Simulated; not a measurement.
Eu II, configuration [Xe] 4f7 6s1. All-electron calculation, Dirac Kohn-Sham, BLYP, spin-unpolarised, spherical densities, finite nucleus; open shells fill j = l - 1/2 first; Fermi nuclear charge, rms radius 5.1115 fm. Program: a radial shooting solver on a logarithmic mesh with Libxc functionals.

Normalised radial functions P(r) = r R(r) (large component), r in bohr:

```
   r/bohr * 4f7/2 (the largest magnitude, 1.02, reaches the edge; | marks zero)
  0.00432 *
 0.005854 *
 0.007934 *
  0.01075 *
  0.01469 *
  0.01991 *
  0.02698 *
  0.03686 *
  0.04996 *
  0.06771 |*
  0.09176 |  *
   0.1254 |     *
   0.1699 |            *
   0.2303 |                       *
   0.3146 |                                    *
   0.4263 |                                                *
   0.5778 |                                                      *
    0.783 |                                                  *
     1.07 |                                        *
     1.45 |                            *
    1.965 |                 *
    2.684 |         *
    3.638 |    *
     4.93 | *
    6.682 |*
    9.129 *
    12.37 *
```

4f7/2: eigenvalue -8.262 eV, 0 radial nodes, <r> = 0.984 bohr, 90 % of the charge inside 1.74 bohr.

Cost: the calculation behind this took 0.18 s (wall time) on one thread (processor not recorded).
